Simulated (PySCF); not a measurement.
# A series of derivatives of [SiH3][Si]([SiH3])([SiH3])Cl

Parent skeleton `[SiH3:1][Si:2]([SiH3:3])([SiH3:4])[Cl:5]`; one hydrogen on atom 1 is replaced by X. Hydrogens on one atom are averaged.

[PySCF: GIAO PBE0/pcSseg-1 shieldings; geometry from GFN2-xTB; one averaged value for each set of equivalent atoms; single conformer; relativity neglected; in vacuum]

Referencing at the same level of theory: 29Si (349.16 ppm) and 1H (31.72 ppm) against TMS; 35Cl (949.78 ppm) vs HCl.

Parent (X = H): Si1 -104.1, Si2 -12.9, Si3/Si4 -104.1, Cl5 -106.4, H(Si1) 3.76, H(Si3)/H(Si4) 3.76 ppm. Effects are Δδ = δ(X) − δ(H), positive for deshielding.

Task: Give Δδ (ppm) for X = propynyl, F, CH2OCH3, COCH3, CHF2, OSiH3.

Result: 
```tsv
X	SMILES	Si1	Si2	Si3/Si4	Cl5	H(Si1)	H(Si3)/H(Si4)
propynyl	CC#C[SiH2][Si]([SiH3])([SiH3])Cl	+11.0	-3.6	-1.5	+3.3	+0.91	+0.02
F	F[SiH2][Si]([SiH3])([SiH3])Cl	+109.6	-10.4	+1.2	-25.4	+2.06	+0.12
CH2OCH3	COC[SiH2][Si]([SiH3])([SiH3])Cl	+43.8	-0.6	+4.3	-3.4	+0.78	+0.07
COCH3	CC(=O)[SiH2][Si]([SiH3])([SiH3])Cl	+46.6	-5.6	+8.3	+9.7	+1.18	+0.12
CHF2	FC(F)[SiH2][Si]([SiH3])([SiH3])Cl	+37.1	+1.4	+7.2	-10.5	+0.56	+0.13
OSiH3	[SiH3]O[SiH2][Si]([SiH3])([SiH3])Cl	+75.4	-14.4	+2.0	-9.2	+1.97	+0.11
```

Task: Which position responds most, and to which substituents?

Result: Si1: from +11.0 ppm with propynyl to +109.6 ppm with F.

Cost: 7 timed runs behind this (PBE0/pcSseg-1 NMR shielding; inputs of 14 to 21 atoms) took 20 to 76 s of wall time each (median 52 s), on one thread of Arm Neoverse V1. The hosts were shared, so the times are rough.
